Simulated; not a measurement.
The numbers below are computed, except where a source is named.
Problem. Neutral dubnium: order these configurations by energy. Code: a radial shooting solver on a logarithmic mesh with Libxc functionals. Model: scalar-relativistic Kohn-Sham, LDA (Slater exchange, Perdew-Wang correlation), spin-polarised, spherical densities, finite nucleus; Fermi nuclear charge, rms radius of each element as measured or else 0.836 A^(1/3) + 0.57 fm. Open shells are filled with parallel spins first. [Rn] 5f14 6d2 7s2 7p1; [Rn] 5f14 6d3 7s1 7p1; [Rn] 5f14 6d3 7s2; [Rn] 5f14 6d4 7s1.

Solution. From the lowest, in eV above it: [Rn] 5f14 6d3 7s2 0.000; [Rn] 5f14 6d4 7s1 1.844; [Rn] 5f14 6d2 7s2 7p1 2.667; [Rn] 5f14 6d3 7s1 7p1 4.071.

Cost: 4 timed runs behind this took 0.38 to 4.6 s of wall time each, on one thread (processor not recorded).
